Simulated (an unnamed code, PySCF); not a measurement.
Pulling on the Be1–H2 bond in BeClH (SMILES [BeH][Cl]) (multiplicity 1 held, fragments rigid). Energies count from the point at 1.323 Å.
Geometry at that point (charge 0, multiplicity 1):
| atom | x (Å) | y (Å) | z (Å) |
|---|---|---|---|
| Be | 0.0000 | 0.0000 | -1.3353 |
| H | 0.0000 | 0.0000 | -2.6579 |
| Cl | 0.0000 | 0.0000 | 0.4705 |

```json
[
 {"level": "R-HF/3-21G", "energy at R = 4.233 Å (kcal/mol)": "167.33"},
 {"level": "R-HF/6-31G*", "energy at R = 4.233 Å (kcal/mol)": "164.76"},
 {"level": "R-PBE/aug-cc-pV(T+d)Z", "energy at R = 4.233 Å (kcal/mol)": "115.70"},
 {"level": "U-PBE/aug-cc-pV(T+d)Z", "energy at R = 4.233 Å (kcal/mol)": "90.35"},
 {"level": "U-r2SCAN/aug-cc-pV(T+d)Z", "energy at R = 4.233 Å (kcal/mol)": "90.19"},
 {"level": "R-B3LYP/6-31G*", "energy at R = 4.233 Å (kcal/mol)": "130.15"},
 {"level": "R-MP2/aug-cc-pV(T+d)Z", "energy at R = 4.233 Å (kcal/mol)": "126.77"},
 {"level": "R-SCS-MP2/aug-cc-pV(T+d)Z", "energy at R = 4.233 Å (kcal/mol)": "122.16"},
 {"level": "U-SCS-MP2/aug-cc-pV(T+d)Z", "energy at R = 4.233 Å (kcal/mol)": "94.45"},
 {"level": "R-CCSD/aug-cc-pV(T+d)Z", "energy at R = 4.233 Å (kcal/mol)": "97.83"},
 {"level": "U-CCSD(T)/aug-cc-pV(T+d)Z", "energy at R = 4.233 Å (kcal/mol)": "94.41"},
 {"level": "CASSCF(2,2)/aug-cc-pV(T+d)Z", "energy at R = 4.233 Å (kcal/mol)": "81.49"},
 {"level": "FIC-NEVPT4(SD) on CASSCF(2,2)/aug-cc-pV(T+d)Z", "energy at R = 4.233 Å (kcal/mol)": "93.40"},
 {"level": "FIC-MRCISD+Q on CASSCF(2,2)/aug-cc-pV(T+d)Z", "energy at R = 4.233 Å (kcal/mol)": "94.04"}
]
```

The rows run from 81.49 (CASSCF(2,2)/aug-cc-pV(T+d)Z) to 167.33 kcal/mol (R-HF/3-21G). At this long bond R-CCSD ends too high (97.83 kcal/mol, against 94.41 from U-CCSD(T) and 94.04 from FIC-MRCISD+Q), which is a failure of coupled cluster on a closed-shell reference and not the bond's true energy.

R- and RO- levels are restricted; in cc, def2 and unpolarised 6-31G sets they are followed outwards from rest. U- levels take the lowest unrestricted solution at each point, which mixes spins at long bonds. Active spaces are followed from a long bond inwards. Curves can end on different states.

Cores are frozen in the correlated methods. Rows in 3-21G, 6-31G* carry no dispersion term and start afresh at each structure (6-31G* with six Cartesian d functions).

Doubts at one or more of the structures used: a restricted determinant that unrestricted orbitals would lower (R-HF/3-21G, R-HF/6-31G*, R-PBE/aug-cc-pV(T+d)Z, R-B3LYP/6-31G*, R-MP2/aug-cc-pV(T+d)Z, R-SCS-MP2/aug-cc-pV(T+d)Z, R-CCSD/aug-cc-pV(T+d)Z); a spin-contaminated determinant (U-PBE/aug-cc-pV(T+d)Z, U-r2SCAN/aug-cc-pV(T+d)Z, U-SCS-MP2/aug-cc-pV(T+d)Z, U-CCSD(T)/aug-cc-pV(T+d)Z); other coupled-cluster roots lie near (R-CCSD/aug-cc-pV(T+d)Z); T1 above 0.05 (R-CCSD/aug-cc-pV(T+d)Z).

Run with the unnamed code; PySCF for 3-21G rows, 6-31G* rows.
